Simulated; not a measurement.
Po9+, 75 electrons, occupied as [Xe] 4f14 5d7. All-electron calculation, scalar-relativistic Kohn-Sham, BLYP, spin-polarised, spherical densities, point nucleus; open shells are filled with parallel spins first (spin-orbit coupling, left out, can overturn this in heavy ions). Program: a radial shooting solver on a logarithmic mesh with Libxc functionals.

Unscreened Slater integrals over Kohn-Sham orbitals (eV). They are taken over the spin-up orbitals.

F0(5d,5d): 22.923
F2(5d,5d): 12.278
F4(5d,5d): 8.3625
F0(5d,5p): 24.749
F2(5d,5p): 12.962
G1(5d,5p): 16.041
G3(5d,5p): 10.121
F0(5d,5s): 25.747
G2(5d,5s): 11.178
F0(5p,5p): 27.257
F2(5p,5p): 14.792
F0(5p,5s): 28.725
G1(5p,5s): 19.257
F0(5s,5s): 30.567

Derived for the open shells (J is the average intra-shell exchange parameter used in DFT+U). 5d: Racah B = F2/49 - 5 F4/441 = 0.1558 eV, C = 35 F4/441 = 0.6637 eV, C/B = 4.26, F4/F2 = 0.681, J = (F2 + F4)/14 = 1.474 eV.

Timing: the calculation behind this took 0.28 s of wall time on one thread (processor not recorded).
